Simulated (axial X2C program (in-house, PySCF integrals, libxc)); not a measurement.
Curves of IPaI from open-shell CI on f2 s1 d(πδ)0

Computed with an axial X2C code built on PySCF integrals: two-component X2C with atomic mean-field Coulomb and Gaunt terms, basis I dyall-v3z, Pa dyall-v3z (cores contracted in-house). Orbitals come from Hartree–Fock averaged over the configuration Pa f2 s1 d(πδ)0; CI then distributes these electrons over the f, s, d(πδ) shells of Pa.

Scan along the symmetric stretch (R is each bond); masses I 126.904 u, Pa 231.036 u, I 126.904 u. Energies in cm⁻¹ from the lowest point; levels are followed by energy order within each Ω. Lowest level at 3.074 Å: 97% f2 s1.

```
R (Å)  (1)Ω=7/2  (1)Ω=5/2  (1)Ω=9/2  (1)Ω=3/2  (1)Ω=1/2
2.859      3736      3668      3967      3904      4157
2.966       865       895      1120      1176      1412
3.074         0        79       234       388       632
3.197       729       818       930      1136      1389
3.320      2699      2770      2847      3082      3341
3.458      5854      5887      5900      6182      6444
3.627     10497     10475     10333     10743     11002
```

**Question.** Fit the curves (1)Ω=7/2, (1)Ω=5/2, (1)Ω=9/2, (1)Ω=3/2, (1)Ω=1/2 near their minima.

**Answer.** From the open-shell CI curves, Te from the lowest:

| level | Te (cm⁻¹) | Re (Å) | ωe (cm⁻¹) |
| --- | --- | --- | --- |
| (1)Ω=7/2 | 0 | 3.079 | 125.9 |
| (1)Ω=5/2 | 80 | 3.077 | 124.6 |
| (1)Ω=9/2 | 233 | 3.081 | 125.2 |
| (1)Ω=3/2 | 389 | 3.076 | 124.1 |
| (1)Ω=1/2 | 633 | 3.075 | 124.2 |

Without dynamic correlation distances can be off by several hundredths of an Å (long for ionic bonds, short for multiple bonds) and the wavenumbers are rough.

The 5 lowest curves are shown; the next is (1)Ω=11/2, from 960 cm⁻¹.

Dynamic correlation is missing, so gaps between terms are too wide and other configurations may lie lower; the lowest level listed is that of this model, not necessarily the ground state. At most 4 roots were kept for each Ω > 0 (twice that for Ω = 0) within 2.2 eV of the lowest, so higher up levels can be missing between those listed; levels with Ω > 0 are doubly degenerate and listed once, Ω = 0 levels singly. States that fill the shells left empty in the average are placed too high. The molecule was held linear; bending was not examined.

Timing: 9 timed runs behind this (inputs of 3 atoms) needed 10 s to 3.6 min of wall time each (median 17 s), on one thread of Arm Neoverse V1. The hosts were shared, so the times are rough.
